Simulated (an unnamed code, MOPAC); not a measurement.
cubic cage (HSiO1.5)7(ethylSiO1.5), neutral singlet in the gas phase. 

Z-matrix (Å, degrees):
```
Si
O 1 1.6664
Si 2 1.6582 1 147.43
O 3 1.6615 2 110.04 1 -60.27
Si 4 1.6603 3 147.93 2 61.41
O 5 1.6604 4 109.98 3 -61.01
O 5 1.6612 4 109.89 3 60.05
Si 7 1.6607 5 147.48 4 -60.56
O 8 1.6607 7 109.89 5 60.88
O 8 1.6608 9 109.92 7 121.10
Si 9 1.6612 8 147.49 7 -60.68
O 11 1.6603 9 109.89 8 60.44
O 11 1.6604 12 109.98 3 60.60
Si 10 1.6612 8 147.60 9 -60.45
O 14 1.6603 10 109.92 8 60.43
O 14 1.6604 15 109.94 13 97.21
Si 15 1.6616 14 147.41 16 60.56
O 17 1.6569 15 110.05 14 -60.22
Si 16 1.6616 14 147.30 15 -60.56
O 19 1.6568 16 110.06 14 60.12
H 8 1.4802 9 109.04 11 179.87
H 11 1.4803 12 109.06 3 -179.86
H 5 1.4803 4 109.06 3 179.48
H 14 1.4803 15 109.03 17 -179.96
H 3 1.4806 2 109.10 1 -179.72
H 17 1.4808 18 109.22 1 179.76
H 19 1.4808 20 109.22 1 -179.45
C 1 1.8568 2 110.53 3 179.62
H 28 1.1114 1 107.44 2 -54.83
H 28 1.1115 29 105.95 1 -114.60
C 28 1.5362 29 111.20 30 -120.92
H 31 1.1088 28 111.62 29 58.86
H 31 1.1090 32 107.65 28 122.32
H 31 1.1091 32 107.59 33 115.35
```
Charge 0, multiplicity 1.

All levels are single points at this geometry (PBE-D3(BJ)/def2-SVP); Pople sets use spherical d functions. Orbital energies aren't observables, and empty levels follow the basis.

```
level                           HOMO (eV)  LUMO (eV)  gap (eV)  dipole (D)  vertical IE, Delta-SCF (eV)
------------------------------  ---------  ---------  --------  ----------  ---------------------------
PBE-D3(BJ)/def2-SVP in unnamed      -7.10      -0.31      6.79        1.22                            –
PBE0-D3(BJ)/def2-SVP in unnamed     -8.84       0.51      9.35        1.18                            –
AM1 in MOPAC                       -10.46       0.91     11.36        0.64                            –
PM3 in MOPAC                        -7.67       2.20      9.87        0.19                            –
PM6 in MOPAC                       -10.23       0.01     10.24        1.28                            –
PM7 in MOPAC                       -10.49       0.14     10.63        1.28                            –
```

The unnamed code is an electronic-structure program.
